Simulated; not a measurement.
The structure below was handed to an optimiser as a first guess. FH6Si3 (charge -1), drawn as F[SiH2][SiH2][SiH2-].

```xyz
10

Si     0.3283    -0.9871    -0.1458
Si    -1.5179     0.2357     0.1362
F     -1.4198     1.0673     1.5997
Si     2.1035     0.3667    -0.1608
H      0.4529    -1.9494     0.9589
H      0.2487    -1.7086    -1.4245
H     -1.6357     1.1992    -0.9682
H     -2.6934    -0.6474     0.1495
H      1.9653     1.3317    -1.2615
H      2.1680     1.0919     1.1166
```
Charge -1, spin multiplicity 1.

The numbers are results of PBE0/def2-TZVPD, restricted, not measurements.

After 16 energy evaluations the energy has fallen by 18.5 kcal/mol and the intended bonds are there. The end point (C1): minimum.

Final geometry:
Distances (Å): Si1–Si2 2.346, Si1–Si4 2.361, Si1–H5 1.509, Si1–H6 1.512, Si2–F3 1.629, Si2–H7 1.499, Si2–H8 1.506, Si4–H9 1.535, Si4–H10 1.533; angles (°): Si2–Si1–Si4 122.8, Si2–Si1–H5 101.8, Si2–Si1–H6 97.2, Si4–Si1–H5 115.4, Si4–Si1–H6 114.2, H5–Si1–H6 102.1, Si1–Si2–F3 113.9, Si1–Si2–H7 112.8, Si1–Si2–H8 116.4, F3–Si2–H7 104.8, F3–Si2–H8 103.1, H7–Si2–H8 104.6, Si1–Si4–H9 91.9, Si1–Si4–H10 92.5, H9–Si4–H10 94.9.

Another start of this set ends 8.05 kcal/mol lower at this level (F[SiH2][SiH-][SiH3]; C1). Bonds are judged by distance (1.2 times the sum of covalent radii, 1.32 for bridging hydrogen, 1.5 where pieces are held stiffly; atoms across a flat four-ring of two O, N, S or halogen bridges, and doubly bridged s-block atoms, are not joined).
